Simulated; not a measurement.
Isolated molecules relaxed with PBE0-D4/def2-TZVP; ΔE leaves out vibrations. CCSD(T)/CBS is the MP2 limit (def2-TZVPP, def2-QZVPP) plus CCSD(T) − MP2 in def2-TZVPP, frozen cores. Functionals use def2-TZVPP. B3LYP here is the variant with VWN-RPA as its local correlation; programs differ in this. Elements past krypton have def2 core potentials. For Te outer-core shells are correlated without core-valence functions, which leaves a few kJ/mol of doubt a bond. Each species was taken in one conformer, which may not be the lowest.

Consider the substitution at a C–C bond: `C=C(C)C(CC)CC` + `OB(O)[TeH]` → `CC[Te]B(O)O` + `C=C(C)CCC`.

**Question.** Is it downhill or uphill in electronic energy at CCSD(T)/CBS, and by how much? (An estimate is asked.)

**Answer.** The calculation gave: Downhill: ΔE = -7.6 kJ/mol.

**Question.** What do these levels give: r2SCAN-D4, B3LYP-D4, ωB97M-V, HF/def2-TZVPP, MP2/def2-TZVPP, SCS-MP2/def2-TZVPP, CCSD/def2-TZVPP, CCSD(T)/def2-TZVPP, HF/def2-QZVPP, HF/CBS(def2), MP2/CBS(def2), CCSD/CBS(def2)? (Estimate.)

**Answer.** Computed: r2SCAN-D4 -3.9, B3LYP-D4 -7.5, ωB97M-V -1.1, HF/def2-TZVPP -9.7, MP2/def2-TZVPP -4.7, SCS-MP2/def2-TZVPP -6.5, CCSD/def2-TZVPP -3.3, CCSD(T)/def2-TZVPP -3.3, HF/def2-QZVPP -9.8, HF/CBS(def2) -9.8, MP2/CBS(def2) -9.0, CCSD/CBS(def2) -7.6 kJ/mol.

Largest T1 diagnostic among the species: 0.012.

From PBE to PBE0 (25 % exact exchange), in def2-TZVPP and without D4, ΔE moves by +4.3 kJ/mol. The D4 term adds +8.4 kJ/mol with B3LYP and +5.5 kJ/mol with PBE0; it sums over pairs of atoms, weighted by their polarisabilities, and B3LYP, whose exchange is more repulsive, gets the larger term. In def2-TZVPP, CCSD(T) changes the Hartree–Fock value by +6.4 kJ/mol (the triples alone add +0.0 kJ/mol) and MP2 changes it by +5.0 kJ/mol.

Wall times of runs on species here (7 to 24 atoms): PBE0-D4/def2-TZVPP single point (4 runs), 1.9 to 6.5 s each on 2 to 4 threads, plus one NVIDIA H100 GPU for 3 of the runs; B97M-V/def2-TZVPP single point (3 runs), 2.8 to 8.5 s each on 2 to 4 threads, plus one NVIDIA H100 GPU for 2 of the runs; MP2/def2-QZVPP single point (4 runs), 6 to 22 s each on 2 to 4 threads, plus one NVIDIA H100 GPU for 3 of the runs; PBE0-D4/def2-TZVP vibrational analysis, 92 s on 2 threads. The processor was AMD EPYC 7R13 (where recorded). Some hosts and some GPUs were shared, and the program was a development build.
